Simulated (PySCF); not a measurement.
B(F)3(NH3) (BF₃H₃N), SMILES FB(F)F.N (of its parts, which are bonded in the computed structure), neutral, multiplicity 1. The structure is a stationary point at PBE0-D3(BJ)/def2-SVP. The isomer is the one that the SMILES or the coordinates give; other isomers of the formula were not compared.

Level of theory: PBE0-D3(BJ)/def2-SVP (PySCF).

Harmonic wavenumbers (cm⁻¹): 104, 275, 275, 451, 451, 453, 690, 799, 799, 911, 1284, 1305, 1305, 1612, 1612, 3498, 3631, 3631. Rotational constants (GHz): 4.905, 4.679, 4.679; symmetry number 3.

Work out the zero-point energy and the ideal-gas rigid-rotor harmonic-oscillator thermochemistry at 298.15 K and 1 atm.

ZPE = ½ Σ hcν = ½ × 23085 cm⁻¹ = 138.08 kJ/mol. H − E(el) = 155.31 kJ/mol. Entropy in J/(mol K): translation 164.13, rotation 97.59, vibration 41.20, total 302.91. G − E(el) = 65.00 kJ/mol. Cp = 86.16 J/(mol K). Modes under 150 cm⁻¹ make the vibrational entropy uncertain.
